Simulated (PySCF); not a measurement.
# Vertical excitation energies

Species: C2H7ClF2Si2.
SMILES: `F[SiH2][C@](F)(Cl)C[SiH3]`

Computed with PySCF, TDDFT CAM-B3LYP/def2-SVPD, vertical, gas phase, core orbitals frozen in the response. Geometry: GFN2-xTB, one conformer, isolated molecule. Torsions of this conformer, `[F:1][SiH2:2][C@:3]([F:4])([Cl:5])[CH2:6][SiH3:7]`: F1–Si2–C3–F4 -165°, Si2–C3–C6–Si7 -70°.

**Question.** List the vertical singlet excitations with oscillator strengths and describe the spectrum.

**Answer.** 

```csv
state,E (eV),E (kJ/mol),λ (nm),f,|μ| (D),"main configurations (H = HOMO, L = LUMO)"
S1,6.76,652,183.5,0.013,0.70,"H→L+1 (67%), H→L (17%)"
S2,7.10,685,174.7,0.014,0.73,"H→L (66%), H→L+1 (12%)"
S3,7.27,702,170.5,0.025,0.96,"H-1→L+1 (55%), H-2→L+1 (18%)"
S4,7.86,758,157.8,0.0087,0.54,"H-1→L (48%), H-1→L+1 (22%), H-2→L+1 (14%)"
S5,7.87,760,157.4,0.050,1.30,"H-2→L+1 (25%), H-2→L (25%), H-1→L (25%)"
S6,8.25,796,150.3,0.030,0.99,"H-5→L (50%), H-2→L (12%)"
S7,8.28,799,149.8,0.013,0.65,"H→L+2 (53%), H→L+3 (14%)"
S8,8.46,816,146.6,0.0084,0.51,"H-2→L (42%), H-5→L (18%), H-1→L+2 (12%)"
```

Triplets (Tamm–Dancoff): T1 6.05 eV, H→L+1 (67%), H→L (14%); T2 6.54 eV, H-1→L+1 (52%), H-2→L+1 (12%), H-1→L (11%); T3 6.69 eV, H→L (58%), H→L+1 (8%).

The lowest singlet lies at 6.76 eV (184 nm, vacuum ultraviolet) and is weak; its leading configuration is HOMO→LUMO+1 (67%). The strongest level in the table is S5 at 7.87 eV (157 nm, f = 0.050). Löwdin shares by element: HOMO chlorine 53%, carbon 16% or more, silicon 10% or more, fluorine 6% or more; LUMO silicon 33% or more, hydrogen 22% or more, carbon 9% or more (atoms not listed hold the other 36%). The oscillator strengths of these states sum to 0.164; summed over the whole spectrum of an exact calculation they would give the number of electrons, 82 (Thomas–Reiche–Kuhn). The listed states span 1.70 eV, and the widest gap between neighbours is 0.58 eV (S3 to S4). Orbital energies (eV): HOMO-3 -11.37, HOMO-2 -10.84, HOMO-1 -10.26, HOMO -9.91, LUMO 0.45, LUMO+1 0.72, LUMO+2 1.14. The window holds the lowest 8 singlets.

Cost: a run of the TDDFT CAM-B3LYP/def2-SVPD calculation behind this (14 atoms in its input) needed 92 s of wall time on one thread of Arm Neoverse N1, with a peak memory of 0.99 GiB. The host was shared with other jobs.
